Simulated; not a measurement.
Yb9+, 61 electrons, occupied as [Kr] 4d10 4f11 5s2 5p1 5f1 (not the ground configuration).

All-electron calculation, scalar-relativistic Kohn-Sham, SCAN, spin-unpolarised, spherical densities, finite nucleus; meta-GGA in the generalised Kohn-Sham scheme; Fermi nuclear charge, rms radius 5.3108 fm. Program: a radial shooting solver on a logarithmic mesh with Libxc functionals.

Energy parts (hartree):
part                       energy
total                 -14032.4699
kinetic                15291.8948
electron-nucleus      -34163.1615
Hartree                 5126.3044
exchange-correlation    -287.5076

Orbitals (lengths in bohr, moments of r in powers of bohr; <r^-3> diverges for s and p1/2; r(max) is where P^2 peaks):
| orbital | occ. | eigenvalue (hartree) | r(max) | <r^4> | <1/r> | <r^-3> |
|---|---|---|---|---|---|---|
| 1s | 2 | -2259.488 | 0.01237 | 7.564e-07 | 80.62 | - |
| 2s | 2 | -388.9515 | 0.07051 | 0.0001161 | 18.82 | - |
| 2p | 6 | -343.4143 | 0.05756 | 0.00008926 | 17.26 | 15980 |
| 3s | 2 | -92.93603 | 0.1991 | 0.004323 | 6.960 | - |
| 3p | 6 | -79.11438 | 0.1964 | 0.004603 | 6.472 | 3492 |
| 3d | 10 | -62.27574 | 0.1605 | 0.003605 | 6.121 | 457.4 |
| 4s | 2 | -23.43355 | 0.4550 | 0.1027 | 2.941 | - |
| 4p | 6 | -18.85430 | 0.4755 | 0.1347 | 2.692 | 796.8 |
| 4d | 10 | -12.79880 | 0.4892 | 0.1980 | 2.396 | 89.56 |
| 4f | 11 | -6.08988 | 0.4705 | 0.4960 | 1.945 | 15.12 |
| 5s | 2 | -7.39479 | 1.008 | 2.339 | 1.241 | - |
| 5p | 1 | -6.08669 | 1.108 | 3.543 | 1.109 | 155.2 |
| 5f | 1 | -2.75279 | 1.801 | 26.05 | 0.6777 | 2.268 |

The highest occupied level is 5f at -74.907 eV. The electron density at the nucleus is 1.085e+06 e/bohr^3 (large components only).

The calculation behind this took 0.17 s on one thread (processor not recorded).
